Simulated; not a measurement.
Reactions of `C#COCF`.

Program: an electronic-structure code. Geometries: PBE0-D4/def2-TZVP. ΔE: electronic, gas phase. CCSD(T)/CBS is the MP2 limit (def2-TZVPP, def2-QZVPP) plus CCSD(T) − MP2 in def2-TZVPP, frozen cores. This one scheme is used for every species. def2 core potentials past Kr. For Sb, Sn outer-core shells are correlated without core-valence functions, which leaves a few kJ/mol of doubt a bond. One conformer a species, not always the lowest.

| reaction | CCSD/CBS(def2) (eV) | CCSD(T)/CBS(def2) (eV) |
| --- | --- | --- |
| `C#COCF` + `N=CCl` → `FC/N=C/Cl` + `C#CO` | -0.29 | -0.29 |
| `C#COCF` + CH₃SH → `CSCF` + `C#CO` | -0.26 | -0.28 |
| `C#COCF` + `[OH][SbH2]` → `C#C[O][SbH2]` + `OCF` | -0.37 | -0.37 |
| `C#COCF` + `[CH3][SnH2][CH3]` → `C#[C][SnH]([CH3])[CH3]` + `OCF` | -1.47 | -1.48 |

Largest T1 diagnostic: 0.015, for `C#C[O][SbH2]`.

Wall-clock times of runs on species here: PBE0-D4/def2-TZVP vibrational analysis (10 runs), 7.5 s to 2.3 min each. They ran on 2 to 4 threads of various AMD EPYC, Arm Neoverse and Intel Xeon processors (where recorded). Some shared hosts; development build.
